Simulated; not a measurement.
# What each rung costs, and what it gives

Saddle point of CH$_{7}$BFN, singlet (CH₆BN ([BH2][NH][CH3]) + HF → CH₅N ([CH3][NH2]) + BH₂F ([BH2][F]) (still joined by a long B–N bond); bonds formed: B1–F7, N2–H6; bonds broken: H6–F7; bonds weakened to dative contacts: B1–N2), PBE0-D4/def2-TZVP structure:

| atom | x (Å) | y (Å) | z (Å) |
| --- | --- | --- | --- |
| B1 | -0.3537 | 1.2117 | -0.1698 |
| N2 | -0.0586 | -0.0867 | 0.5152 |
| C3 | -0.1018 | -1.3532 | -0.2038 |
| H4 | -0.8553 | 2.0682 | 0.4928 |
| H5 | -0.4854 | 1.1757 | -1.3558 |
| H6 | 1.1393 | 0.6269 | 0.4421 |
| F7 | 1.4365 | 1.5717 | 0.0221 |
| H8 | -0.4050 | -0.1666 | 1.4607 |
| H9 | 0.3629 | -1.2219 | -1.1810 |
| H10 | 0.4481 | -2.1257 | 0.3377 |
| H11 | -1.1271 | -1.7000 | -0.3602 |

Barriers are electronic and count from the start structure reached by relaxing down the imaginary mode.

Program: an electronic-structure code. Basis: as named in each row. Cores are frozen in the correlated methods. B3LYP uses VWN-RPA correlation. Extrapolation: Hartree–Fock as exp(−7.88 √X), correlation as X^−2.97.

Times are rough, for one single point on 4 threads of a shared host (Intel Xeon).

The estimate by CCSD(T) at an estimated basis limit (MP2 extrapolated from triple and quadruple zeta, plus CCSD(T) − MP2 in triple zeta) is 17.76 kcal/mol.

```json
{"method": "HF", "basis": "STO-3G", "time (s)": "under 1", "barrier (kcal/mol)": "6.34", "method less estimate": "-11.43"}
{"method": "PBE-D4", "basis": "STO-3G", "time (s)": "under 1", "barrier (kcal/mol)": "-30.11", "method less estimate": "-47.88"}
{"method": "SPW92", "basis": "def2-SVP", "time (s)": "under 1", "barrier (kcal/mol)": "-0.88", "method less estimate": "-18.65"}
{"method": "B3LYP-D4", "basis": "6-31G", "time (s)": "1", "barrier (kcal/mol)": "8.02", "method less estimate": "-9.74"}
{"method": "PBE-D4", "basis": "def2-SVP", "time (s)": "1", "barrier (kcal/mol)": "5.67", "method less estimate": "-12.10"}
{"method": "PBE0-D4", "basis": "def2-SVP", "time (s)": "1", "barrier (kcal/mol)": "9.07", "method less estimate": "-8.69"}
{"method": "SPW92", "basis": "def2-TZVPP", "time (s)": "2", "barrier (kcal/mol)": "7.01", "method less estimate": "-10.75"}
{"method": "BLYP-D4", "basis": "def2-TZVPP", "time (s)": "3", "barrier (kcal/mol)": "16.00", "method less estimate": "-1.76"}
{"method": "PBE-D4", "basis": "def2-TZVPP", "time (s)": "3", "barrier (kcal/mol)": "12.88", "method less estimate": "-4.88"}
{"method": "B3LYP-D4", "basis": "def2-TZVPP", "time (s)": "3", "barrier (kcal/mol)": "17.13", "method less estimate": "-0.63"}
{"method": "BHLYP-D4", "basis": "def2-TZVPP", "time (s)": "4", "barrier (kcal/mol)": "19.17", "method less estimate": "1.41"}
{"method": "PBE0-D4", "basis": "def2-TZVPP", "time (s)": "4", "barrier (kcal/mol)": "14.88", "method less estimate": "-2.89"}
{"method": "wB97M-V", "basis": "def2-SVP", "time (s)": "4", "barrier (kcal/mol)": "8.94", "method less estimate": "-8.82"}
{"method": "CAM-B3LYP-D4", "basis": "def2-TZVPP", "time (s)": "4", "barrier (kcal/mol)": "16.08", "method less estimate": "-1.68"}
{"method": "r2SCAN0-D4", "basis": "def2-TZVPP", "time (s)": "5", "barrier (kcal/mol)": "15.32", "method less estimate": "-2.45"}
{"method": "CCSD(T)", "basis": "def2-SVP", "time (s)": "5", "barrier (kcal/mol)": "14.66", "method less estimate": "-3.11"}
{"method": "r2SCAN-D4", "basis": "def2-TZVPP", "time (s)": "5", "barrier (kcal/mol)": "13.76", "method less estimate": "-4.00"}
{"method": "RPA on PBE", "basis": "def2-TZVPP", "time (s)": "7", "barrier (kcal/mol)": "16.53", "method less estimate": "-1.23"}
{"method": "B2PLYP", "basis": "def2-TZVPP", "time (s)": "8", "barrier (kcal/mol)": "17.16", "method less estimate": "-0.60"}
{"method": "PBE-QIDH", "basis": "def2-TZVPP", "time (s)": "8", "barrier (kcal/mol)": "15.86", "method less estimate": "-1.91"}
{"method": "wB97M-V", "basis": "def2-TZVPP", "time (s)": "9", "barrier (kcal/mol)": "15.64", "method less estimate": "-2.12"}
{"method": "wB97X-V", "basis": "def2-TZVPP", "time (s)": "9", "barrier (kcal/mol)": "15.47", "method less estimate": "-2.29"}
{"method": "B97M-V", "basis": "def2-TZVPP", "time (s)": "10", "barrier (kcal/mol)": "17.10", "method less estimate": "-0.66"}
{"method": "MP2", "basis": "def2-QZVPP", "time (s)": "33", "barrier (kcal/mol)": "16.74", "method less estimate": "-1.03"}
{"method": "CCSD(T)", "basis": "def2-TZVPP", "time (s)": "90", "barrier (kcal/mol)": "17.13", "method less estimate": "-0.64"}
```

All methods are single points on the PBE0-D4 structures; a negative value means that the method puts the saddle structure below the start.

The T1 diagnostic stays at or below 0.012.

Steps of this kind, hydrogen fluoride cutting a network bond, underlie vapour etching and the fluorination step of atomic layer etching.

Labels in which every atom is bracketed show which atoms are joined, not bond orders.
